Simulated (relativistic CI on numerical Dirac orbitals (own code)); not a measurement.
Energy levels of At12+

Method of calculation: Dirac-Coulomb-Breit CI, separate exchange-only KLI orbitals for each configuration, model QED, unscaled Slater integrals (own radial code, finite nucleus).

CI space (outside the closed core [Kr] 4d10 4f14): 5s2.5p6.5d5, 5s2.5p6.5d4.5f, 5s2.5p6.5d4.6s, 5s2.5p5.5d6, 5s2.5p6.5d4.6p, 5s2.5p6.5d4.5g, 5s.5p6.5d6, 5s2.5p6.5d3.6s.6p, 5s2.5p6.5d3.5f.6s, 5s2.5p5.5d5.5f, 5s2.5p6.5d4.6d, 5s2.5p6.5d4.7s, 5s2.5p5.5d5.5g, 5s2.5p5.5d5.6s, 5s2.5p6.5d4.7p, 5s2.5p6.5d4.8p, 5s2.5p6.5d3.6s2, 5s2.5p6.5d2.5f.6s2, 5s2.5p6.5d2.6s2.6p, 5s2.5p6.5d2.5g.6s2, 5s2.5p6.5d3.6p2, 5s2.5p6.5d2.5f.6p2, 5s2.5p6.5d2.6s.6p2, 5s2.5p6.5d2.6p3, 5s2.5p6.5d2.5g.6p2, 5p6.5d7, 5p5.5d8. Double excitations out of closed p, d and f shells are left out; levels of such configurations are missing from the list, as are those of other unlisted configurations, and high levels can miss mixing partners. These lack a partner that the ground configuration has and come out too high: 5s2.5p5.5d5.5f, 5s2.5p5.5d5.5g, 5s2.5p5.5d5.6s.

The lowest level is 5s2.5p6.5d5 6S_5/2, with 47 % of that term; Hund's rules for 5s2.5p6.5d5 give 6S with J = 5/2, in agreement.

```csv
No.,Configuration,Term,J,E (cm⁻¹),%,Lifetime (s),jj configuration (%)
1,5s2.5p6.5d5,6S,5/2,0,47,,5d5/2 (60)
2,5s2.5p6.5d5,6S,5/2,26789,26,1.72e-03,5d3/2^3 5d5/2^2 (51)
3,5s2.5p6.5d5,4G,7/2,43749,46,3.04e-03,5d3/2^3 5d5/2^2 (94)
4,5s2.5p6.5d5,4D,3/2,46276,45,8.00e-04,5d3/2^3 5d5/2^2 (93)
5,5s2.5p6.5d5,4G,11/2,46417,50,,5d3/2^3 5d5/2^2 (91)
6,5s2.5p6.5d5,4G,9/2,51208,55,1.06e-01,5d3/2^3 5d5/2^2 (80)
7,5s2.5p6.5d5,4D,5/2,52985,37,1.99e-03,5d3/2^3 5d5/2^2 (64)
8,5s2.5p6.5d5,4P,1/2,57171,53,2.01e-02,5d3/2^3 5d5/2^2 (72)
9,5s2.5p6.5d5,2F,7/2,64039,28,7.78e-03,5d3/2^3 5d5/2^2 (79)
10,5s2.5p6.5d5,2D,5/2,70421,38,5.57e-04,5d3/2^2 5d5/2^3 (55)
11,5s2.5p6.5d5,4D,7/2,76547,44,1.31e-03,5d3/2^2 5d5/2^3 (83)
12,5s2.5p6.5d5,2I,11/2,77435,58,1.69e-03,5d3/2^2 5d5/2^3 (93)
13,5s2.5p6.5d5,2D,3/2,80144,50,2.41e-03,5d3/2^3 5d5/2^2 (55)
14,5s2.5p6.5d5,2G,9/2,82048,45,1.74e-03,5d3/2^2 5d5/2^3 (81)
15,5s2.5p6.5d5,4D,1/2,83727,68,9.44e-04,5d3/2^2 5d5/2^3 (90)
16,5s2.5p6.5d5,2I,13/2,85307,99,7.76e-03,5d3/2^2 5d5/2^3 (99)
17,5s2.5p6.5d5,4P,3/2,88552,52,3.93e-04,5d3/2^2 5d5/2^3 (90)
18,5s2.5p6.5d5,2F,5/2,90631,42,7.74e-04,5d3/2^2 5d5/2^3 (85)
19,5s2.5p6.5d5,2H,9/2,100048,51,5.33e-04,5d3/2^2 5d5/2^3 (98)
20,5s2.5p6.5d5,2G,7/2,101681,60,2.39e-03,5d3/2^2 5d5/2^3 (97)
21,5s2.5p6.5d5,4F,5/2,104929,55,5.82e-04,5d3/2^2 5d5/2^3 (89)
22,5s2.5p6.5d5,2D,3/2,109575,81,1.41e-03,5d3/2^2 5d5/2^3 (56)
23,5s2.5p6.5d5,2F,7/2,114477,49,8.01e-04,5d3/2^2 5d5/2^3 (80)
24,5s2.5p6.5d5,2S,1/2,114967,54,5.89e-04,5d3/2^2 5d5/2^3 (55)
25,5s2.5p6.5d5,4P,5/2,116875,34,2.39e-04,5d3/2 5d5/2^4 (80)
26,5s2.5p6.5d5,2G,9/2,123934,57,1.21e-03,5d3/2^2 5d5/2^3 (72)
27,5s2.5p6.5d5,4F,7/2,128589,37,3.54e-04,5d3/2 5d5/2^4 (94)
28,5s2.5p6.5d5,2H,11/2,131776,63,3.80e-04,5d3/2 5d5/2^4 (96)
29,5s2.5p6.5d5,2D,3/2,136545,57,2.71e-04,5d3/2 5d5/2^4 (79)
30,5s2.5p6.5d5,2D,5/2,144533,65,3.58e-04,5d3/2 5d5/2^4 (71)
31,5s2.5p6.5d5,2G,9/2,146044,79,5.36e-04,5d3/2 5d5/2^4 (69)
32,5s2.5p6.5d5,2D,5/2,151826,57,4.56e-04,5d3/2^2 5d5/2^3 (46)
33,5s2.5p6.5d5,2P,3/2,152198,80,7.88e-04,5d3/2^2 5d5/2^3 (84)
34,5s2.5p6.5d5,2G,7/2,155242,69,4.71e-04,5d3/2 5d5/2^4 (85)
35,5s2.5p6.5d5,2P,1/2,172728,76,3.98e-04,5d3/2 5d5/2^4 (69)
36,5s2.5p6.5d5,2D,5/2,192613,73,1.65e-04,5d5/2^5 (58)
37,5s2.5p6.5d5,2D,3/2,195015,79,2.41e-04,5d3/2 5d5/2^4 (85)
38,5s2.5p6.5d4.6s,6D,1/2,438310,41,1.11e-06,5d3/2^4 6s (84)
39,5s2.5p6.5d4.6s,6D,3/2,460991,71,1.42e-06,5d3/2^3 5d5/2 6s (88)
40,5s2.5p6.5d4.6s,4D,1/2,474405,43,5.02e-07,5d3/2^3 5d5/2 6s (83)
41,5s2.5p6.5d4.6s,6D,5/2,474514,75,1.42e-06,5d3/2^3 5d5/2 6s (56)
42,5s2.5p6.5d4.6s,6D,7/2,481383,55,1.27e-06,5d3/2^3 5d5/2 6s (63)
43,5s2.5p6.5d4.6s,4F,9/2,482881,34,9.80e-07,5d3/2^3 5d5/2 6s (80)
44,5s2.5p6.5d4.6s,4D,3/2,490257,57,5.19e-07,5d3/2^3 5d5/2 6s (78)
45,5s2.5p6.5d4.6s,4H,7/2,491377,33,6.99e-07,5d3/2^3 5d5/2 6s (87)
```

Energies count from the lowest computed level; lifetimes are radiative, by E1, M1, E2, M2, E3 decay to levels of this space only; some are left blank where a channel outside the calculation adds to the decay or the decay crosses a small, uncertain gap. Filled j subshells are mostly left out of the jj labels.

The mean weight of the leading LS term, summed over parents, in these 45 levels is 55 %, and that of the leading jj configuration (from the same eigenvectors) 78 %, so jj coupling describes them better and the LS labels are nominal.

At this charge energies of transitions that change n are usually good to better than 1 %, and those within a shell (Δn = 0) to a few per cent. Terms inside the open d or f shell come out 10 to 20 % too wide with unscaled integrals. Levels and lines within the n = 5 or 6 shells can be off by up to 10 % or somewhat more, and those that change n by about 2 %, since core polarisation is missing.

LS names give the leading component of a level, which can be under half, so a name can repeat, a term be missing and a line seem to break the LS rules.

The run behind this took 17 s on one thread of Arm Neoverse V2. The host was shared with other jobs, which can slow a run.
